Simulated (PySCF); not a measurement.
Zero-point energy (kcal/mol) of eight halogen compounds: PBE-D3(BJ) beside PBE0-D3(BJ), computed with PySCF for isolated molecules in the bases named; differences from unrounded values. The eight are the first of their class met in an unordered collection, after screening for sound electronic states; none was chosen by its value. Each level has its own optimised geometry.

```csv
molecule,basis,PBE0-D3(BJ)
"4,4-difluoro-1,3-dioxolane (C3H4F2O2), SMILES FC1(F)COCO1",def2-SVP,49.24
"(Z)-2-chloro-3-fluorobut-2-ene (C4H6ClF), SMILES C/C(F)=C(\C)Cl",def2-SVP,57.52
"C4H4ClF, SMILES C=C(Cl)/C=C\F",def2-SVP,43.51
"C₄H₂BrF, SMILES C(/F)=C(\Br)C#C",def2-SVP,28.11
"C4H5F, SMILES C(#C)[C@H](C)F",def2-SVP,48.64
"C5H7F, SMILES C1(F)CCC=1C",def2-SVP,67.53
"1-bromo-1,1-difluoroethane (C2H3BrF2), SMILES CC(F)(F)Br",def2-SVP,31.66
"bromo(trichloro)methane (CBrCl3), SMILES ClC(Cl)(Cl)Br",def2-SVP,5.71
```

**Question.** Estimate the PBE-D3(BJ) values and say how PBE-D3(BJ) differs from PBE0-D3(BJ) over the set. (The exact figures need the calculation; the answer reports its results.)

**Answer.** 
| molecule | PBE-D3(BJ) | difference |
|---|---|---|
| 4,4-difluoro-1,3-dioxolane (C3H4F2O2), SMILES FC1(F)COCO1 | 47.04 | -2.20 |
| (Z)-2-chloro-3-fluorobut-2-ene (C4H6ClF), SMILES C/C(F)=C(\C)Cl | 55.52 | -2.00 |
| C4H4ClF, SMILES C=C(Cl)/C=C\F | 41.90 | -1.61 |
| C₄H₂BrF, SMILES C(/F)=C(\Br)C#C | 26.92 | -1.19 |
| C4H5F, SMILES C(#C)[C@H](C)F | 46.87 | -1.77 |
| C5H7F, SMILES C1(F)CCC=1C | 65.18 | -2.35 |
| 1-bromo-1,1-difluoroethane (C2H3BrF2), SMILES CC(F)(F)Br | 30.48 | -1.18 |
| bromo(trichloro)methane (CBrCl3), SMILES ClC(Cl)(Cl)Br | 5.31 | -0.40 |
PBE-D3(BJ) lies below PBE0-D3(BJ) in 8 and above it in 0 of the eight; the mean signed difference is -1.59 and the largest -2.35 kcal/mol.
